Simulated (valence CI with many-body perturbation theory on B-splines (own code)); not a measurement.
# Rg⁶²⁺: what each term of the Hamiltonian does

Computed by valence CI with perturbative core correlation (CI+MBPT): three valence electrons over a frozen Dirac-Fock core [Kr] 4d10, radial functions for each j: 8 s, 8 p, 9 d, 9 f, 6 g, 3 h, 2 i, with the one-electron correlation potential Σ1 (screened to all orders), the two-electron term Σ2, the three-electron term Σ3, Breit, model QED; selected single and double excitations, second order for the rest (own B-spline code, finite nucleus).

No measured spectrum was set against this ion. As an estimate, large intervals hold to a few tenths of a per cent, small ones and those within an open d or f shell to about a per cent. Core correlation moves these levels by up to 12000 cm⁻¹, and in measured spectra 5 to 20 % of such shifts remained as error; rates that hang on mixing are uncertain with them. Only levels of the ground parity were solved; by the run's estimate the other parity begins above the list, which can be wrong where configurations are misplaced. The start configuration was taken from a lighter ion of the sequence.

Each rung adds one term. CI alone is the Dirac-Coulomb CI over the frozen core; QED comes last and gives the full result, which names the levels. Energies are above (4f5/2^3) J=9/2 on the same rung, in cm⁻¹.

Levels are named by their leading jj configuration (3d3/2^4 stands for four electrons in 3d with j = 3/2), which in mixed levels can hold well under half, so a name can repeat and another be missing. Letters in brackets count levels of one name in rising energy.

| Level | CI alone | + Σ1 | + Σ2 | + Σ3 | + Breit | Full |
| --- | --- | --- | --- | --- | --- | --- |
| (4f5/2^3) J=3/2 | 80530 | 80608 | 75421 | 76114 | 81104 | 81114 |
| (4f5/2^3) J=5/2 | 134534 | 134680 | 128894 | 129213 | 134689 | 134719 |
| (4f5/2^2 4f7/2) J=11/2 [a] | 328789 | 330676 | 333420 | 333564 | 323557 | 324760 |
| (4f5/2^2 4f7/2) J=9/2 [a] | 369317 | 371227 | 372438 | 372262 | 363657 | 364852 |
| (4f5/2^2 4f7/2) J=13/2 | 406507 | 408492 | 409359 | 409533 | 394846 | 396073 |
| (4f5/2^2 4f7/2) J=5/2 [a] | 400437 | 402390 | 400913 | 401146 | 396471 | 397679 |
| (4f5/2^2 4f7/2) J=3/2 [a] | 401819 | 403775 | 402225 | 403378 | 399688 | 400898 |
| (4f5/2^2 4f7/2) J=7/2 [a] | 405611 | 407569 | 407239 | 407031 | 399811 | 401019 |
| (4f5/2^2 4f7/2) J=15/2 | 447441 | 449458 | 448342 | 448574 | 430843 | 432067 |
| (4f5/2^2 4f7/2) J=7/2 [b] | 444458 | 446476 | 443452 | 443677 | 439239 | 440469 |
| (4f5/2^2 4f7/2) J=5/2 [b] | 464887 | 466890 | 461832 | 462565 | 459716 | 460921 |
| (4f5/2^2 4f7/2) J=1/2 | 466227 | 468244 | 463160 | 464353 | 460249 | 461461 |
| (4f5/2^2 4f7/2) J=3/2 [b] | 466600 | 468606 | 463733 | 464686 | 461052 | 462259 |
| (4f5/2^2 4f7/2) J=11/2 [b] | 475258 | 477286 | 473500 | 474408 | 462999 | 464218 |
| (4f5/2^2 4f7/2) J=9/2 [b] | 510314 | 512431 | 506608 | 506891 | 497496 | 498755 |
| (4f5/2^2 4f7/2) J=7/2 [c] | 635934 | 638242 | 628430 | 629025 | 624611 | 625937 |
| (4f5/2 4f7/2^2) J=13/2 [a] | 688932 | 692707 | 697265 | 697432 | 677089 | 679477 |
| (4f5/2 4f7/2^2) J=9/2 [a] | 731327 | 735159 | 737849 | 737594 | 720730 | 723134 |
| (4f5/2 4f7/2^2) J=15/2 | 749552 | 753424 | 756033 | 756301 | 731445 | 733868 |
| (4f5/2 4f7/2^2) J=11/2 [a] | 745621 | 749466 | 752325 | 751921 | 732683 | 735088 |
| (4f5/2 4f7/2^2) J=7/2 [a] | 745260 | 749104 | 750763 | 750485 | 735791 | 738196 |
| (4f5/2 4f7/2^2) J=3/2 [a] | 754237 | 758094 | 759037 | 760135 | 747570 | 749977 |
| (4f5/2 4f7/2^2) J=5/2 [a] | 781346 | 785238 | 785895 | 786443 | 772269 | 774686 |
| (4f5/2 4f7/2^2) J=9/2 [b] | 784293 | 788160 | 786858 | 787314 | 772565 | 774964 |
| (4f5/2 4f7/2^2) J=1/2 | 801127 | 805033 | 803598 | 805284 | 792720 | 795135 |
| (4f5/2 4f7/2^2) J=11/2 [b] | 810304 | 814239 | 813742 | 814175 | 794033 | 796464 |
| (4f5/2 4f7/2^2) J=13/2 [b] | 815721 | 819635 | 819555 | 820687 | 797700 | 800114 |
| (4f5/2 4f7/2^2) J=17/2 | 831813 | 835749 | 834884 | 835308 | 806569 | 808988 |
| (4f5/2 4f7/2^2) J=3/2 [b] | 827917 | 831853 | 828018 | 828949 | 816393 | 818812 |
| (4f5/2 4f7/2^2) J=5/2 [b] | 840179 | 844114 | 841270 | 841390 | 829891 | 832302 |
| (4f5/2 4f7/2^2) J=7/2 [b] | 859486 | 863346 | 857328 | 857814 | 845907 | 848256 |

Task: How does the ionisation energy move along the ladder, and which term matters most?

Result: CI alone 4025.2, + Σ1 4029.3, + Σ2 4037.2, + Σ3 4037.3, + Breit 4035.0, + QED 4035.4 eV. The largest step is Σ2, 7.9 eV.

The run behind this needed 74 s of wall time on one thread of Intel Xeon 6975P-C (Granite Rapids). The host was shared, so the time is rough.
